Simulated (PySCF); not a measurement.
Method used: PySCF, delta-SCF UKS SCAN, pcX-2 on the ionised atom, pcseg-1 elsewhere, spin-free X2C. Geometries: PBE0-D3(BJ)/def2-SVP; isolated species, one conformer each. Kα1 is taken as the energy difference of the 1s-hole and 2p3/2-hole states at the ground state's geometry. The 2p values add to the ΔSCF energy of one spin-free hole a correction within the shell (spin–orbit coupling, ligand field).

```csv
site,Si 2p3/2 (eV)
silicon in `c1ccn(C2[SiH2]C[SiH2]2)c1`,106.58
Si7 in `[CH2:1]=[CH:2][CH2:3][Si@@H:4]1[SiH2:5][SiH2:6][Si@@H:7]1[CH3:8]`,105.70
Si6 in `[NH2:1][C:2](=[O:3])[SiH:4]1[NH:5][SiH2:6][NH:7][SiH2:8][NH:9]1`,107.15
Si2 in `[SiH3:1][SiH2:2][NH:3][c:4]1[cH:5][cH:6][cH:7][cH:8][cH:9]1`,106.81
Si4 in `[CH3:1][C:2]#[C:3][SiH2:4][Si@@H:5]([CH3:6])[SiH2:7][SiH3:8]`,106.25
silicon in `CS[SiH2]F`,108.23
```

**Question.** What are the Si 1s binding energies, and the Kα1 emission energies that follow?

**Answer.** 
```csv
site,bonded to,1s (eV),2p3/2 (eV),Kα1 = 1s − 2p3/2 (eV)
Si7 in `[CH2:1]=[CH:2][CH2:3][Si@@H:4]1[SiH2:5][SiH2:6][Si@@H:7]1[CH3:8]`,"C, H and 2 Si",1845.40,105.70,1739.70
Si4 in `[CH3:1][C:2]#[C:3][SiH2:4][Si@@H:5]([CH3:6])[SiH2:7][SiH3:8]`,"C, 2 H and Si",1846.04,106.25,1739.79
silicon in `c1ccn(C2[SiH2]C[SiH2]2)c1`,2 C and 2 H,1846.35,106.58,1739.77
Si2 in `[SiH3:1][SiH2:2][NH:3][c:4]1[cH:5][cH:6][cH:7][cH:8][cH:9]1`,"N, 2 H and Si",1846.63,106.81,1739.82
Si6 in `[NH2:1][C:2](=[O:3])[SiH:4]1[NH:5][SiH2:6][NH:7][SiH2:8][NH:9]1`,2 N and 2 H,1847.15,107.15,1740.00
silicon in `CS[SiH2]F`,"F, S and 2 H",1848.20,108.23,1739.97
```

Ranges: 1s 2.80 eV, 2p3/2 2.53 eV, Kα1 0.30 eV. A straight-line fit of 1s on 2p3/2 has slope 1.12.

Timing: 6 timed runs behind this (inputs of 9 to 22 atoms) took 23 s to 7.4 min of wall time each (median 4 min), on one thread of various AMD EPYC and Arm Neoverse processors (where recorded). Some hosts were shared, so the times are rough.
